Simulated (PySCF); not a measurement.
## Bond length, frequency and bond energy of AtCl by level of theory

State: ¹Σ⁺ (singlet), closed shell. Set-up: At def2-SVP with ECP60, Cl def2-SVP; scalar-relativistic core potentials (PySCF 2.14). De refers to At + Cl in their high-spin ground configurations, without counterpoise correction. A positive dipole means At(−)Cl(+).

```csv
Level,Re (Å),ωe (cm⁻¹),De (eV),μ (D)
RHF,2.458,372,0.59,-2.49
RHF-MP2,2.471,355,1.73,n/a
RHF-SCS-MP2,2.481,347,1.66,n/a
RHF-CCSD,2.489,340,1.58,n/a
RHF-CCSD(T),2.498,329,1.69,n/a
LDA,2.452,354,2.99,-1.76
PBE,2.486,335,2.41,-1.92
r²SCAN,2.474,345,2.17,-2.07
r²SCANh,2.466,351,2.08,-2.09
PBE0,2.459,356,2.14,-2.07
r²SCAN0,2.454,361,1.94,-2.12
ωB97X,2.455,364,1.99,-2.32
```

Problem. Which functional lies closest to RHF-CCSD(T) in De, which farthest, and by how much do they differ from it?

Solution. Closest is r²SCAN0 (-4.4 pm in Re, +9.7 % in ωe, +0.25 eV in De against RHF-CCSD(T) in the same basis), farthest LDA (-4.6 pm in Re, +7.6 % in ωe, +1.30 eV in De). CCSD(T) converges more slowly with the basis than the functionals do and binds too weakly in this one, so the order can change at the basis-set limit.

Problem. What does a quarter of exact exchange do here, going from PBE to PBE0?

Solution. PBE0 less PBE: -2.7 pm in Re, +6.3 % in ωe, -0.27 eV in De. Exact exchange removes part of the self-interaction that spreads semilocal densities, and in most molecules shortens and stiffens the bond and lowers De.

Problem. What does a quarter of exact exchange do here, going from r²SCAN to r²SCAN0?

Solution. r²SCAN0 less r²SCAN: -2.0 pm in Re, +4.6 % in ωe, -0.23 eV in De. Exact exchange removes part of the self-interaction that spreads semilocal densities, and in most molecules shortens and stiffens the bond and lowers De.

Correlated steps freeze 9 core orbitals. Correlated levels converge slowly with the basis: in double zeta they bind strong bonds too weakly, by up to about 1 eV, and carry superposition errors of some tenths. Spin–orbit coupling is left out, which matters for elements this heavy, above all for dissociation energies. Where the molecule has an RHF reference, its open-shell atoms are computed with UHF.
